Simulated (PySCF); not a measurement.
**Correlation energy of Po (polonium, neutral)**

[Xe] 4f14 5d10 6s1 6p5, high-spin 3P determinant (an excited configuration). Computed with PySCF 2.14 in aug-cc-pVTZ-PP with ECP60MDF (6s5p4d2f, 55 functions), with scalar relativity through the core potential. Frozen: 5s2 5p6 5d10; 6 electrons correlated.

```json
{"level": "CCSD", "correlation energy (mhartree)": "-194.47"}
{"level": "(T)", "correlation energy (mhartree)": "-180.04"}
{"level": "CCSD(T)", "correlation energy (mhartree)": "-374.51"}
```

Diagnostics: T1 = 0.057, D1 = 0.1088, largest double amplitude 1.551.

Spin-orbit coupling, absent here, splits the open shell strongly. T1 exceeds 0.03, a sign that the reference determinant is poor. A double-excitation amplitude exceeds 0.15, a sign of near-degeneracy.

Cost of the coupled-cluster step: about 2.2 core-seconds, for 6 correlated electrons.
